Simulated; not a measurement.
All-electron atom: the mercury ion Hg+ in [Kr] 4d10 4f14 5s2 5p5.5 5d10 6s1 7s0.5 (fractional occupations, a model configuration).

Method: Dirac Kohn-Sham, PBE, spin-unpolarised, spherical densities, finite nucleus; open shells fill j = l - 1/2 first; Fermi nuclear charge, rms radius 5.4648 fm; computed with a radial shooting solver on a logarithmic mesh with Libxc functionals.

Energy parts (eV):
| part | energy |
|---|---|
| total | -534858.92 |
| kinetic | 616594.13 |
| electron-nucleus | -1347897.09 |
| Hartree | 206597.57 |
| exchange-correlation | -10153.52 |

Orbitals (lengths in bohr, moments of r in powers of bohr):
| orbital | occ. | eigenvalue (eV) | <r> | <r^2> | small-component weight |
|---|---|---|---|---|---|
| 1s1/2 | 2 | -83011.26 | 0.01659 | 0.0003810 | 9.25e-02 |
| 2s1/2 | 2 | -14713.32 | 0.06926 | 0.005741 | 2.13e-02 |
| 2p1/2 | 2 | -14121.81 | 0.05692 | 0.004054 | 2.14e-02 |
| 2p3/2 | 4 | -12174.20 | 0.06560 | 0.005240 | 1.89e-02 |
| 3s1/2 | 2 | -3502.400 | 0.1801 | 0.03725 | 7.11e-03 |
| 3p1/2 | 2 | -3234.895 | 0.1704 | 0.03392 | 7.06e-03 |
| 3p3/2 | 4 | -2803.508 | 0.1863 | 0.04031 | 6.36e-03 |
| 3d3/2 | 4 | -2358.949 | 0.1621 | 0.03086 | 6.24e-03 |
| 3d5/2 | 6 | -2266.508 | 0.1670 | 0.03260 | 6.05e-03 |
| 4s1/2 | 2 | -781.4860 | 0.3992 | 0.1800 | 2.42e-03 |
| 4p1/2 | 2 | -666.5860 | 0.4011 | 0.1832 | 2.33e-03 |
| 4p3/2 | 4 | -562.4236 | 0.4353 | 0.2154 | 2.06e-03 |
| 4d3/2 | 4 | -374.2331 | 0.4424 | 0.2263 | 1.86e-03 |
| 4d5/2 | 6 | -354.8088 | 0.4535 | 0.2376 | 1.79e-03 |
| 5s1/2 | 2 | -132.0833 | 0.9010 | 0.9105 | 6.25e-04 |
| 4f5/2 | 6 | -112.6506 | 0.4789 | 0.2767 | 1.42e-03 |
| 4f7/2 | 8 | -108.4543 | 0.4856 | 0.2845 | 1.39e-03 |
| 5p1/2 | 2 | -94.0612 | 0.9692 | 1.061 | 5.40e-04 |
| 5p3/2 | 3.5 | -75.6475 | 1.064 | 1.280 | 4.55e-04 |
| 5d3/2 | 4 | -24.2895 | 1.400 | 2.294 | 2.67e-04 |
| 5d5/2 | 6 | -22.3165 | 1.454 | 2.479 | 2.49e-04 |
| 6s1/2 | 1 | -17.3720 | 2.417 | 6.602 | 8.95e-05 |
| 6p1/2 | 0 | -10.4344 | 3.014 | 10.40 | 5.55e-05 |
| 6p3/2 | 0 | -8.9849 | 3.376 | 13.04 | 4.40e-05 |
| 7s1/2 | 0.5 | -4.9193 | 6.254 | 43.44 | 1.49e-05 |
| 6d3/2 | 0 | -3.5405 | 6.245 | 44.10 | 1.16e-05 |
| 6d5/2 | 0 | -3.4816 | 6.361 | 45.67 | 1.14e-05 |

The highest occupied level is 7s1/2 at -4.919 eV. The configuration is held as typed, so some empty levels lie below it. Summed over all electrons, <r^2> = 69.32 bohr^2, which gives a Langevin (diamagnetic) susceptibility term of -54.9 x 10^-6 cm^3/mol. The density falls to 0.001 e/bohr^3 at r = 3.87 bohr. The electron density at the nucleus is 2.324e+06 e/bohr^3.

The run behind this needed 0.25 s on one thread (processor not recorded).
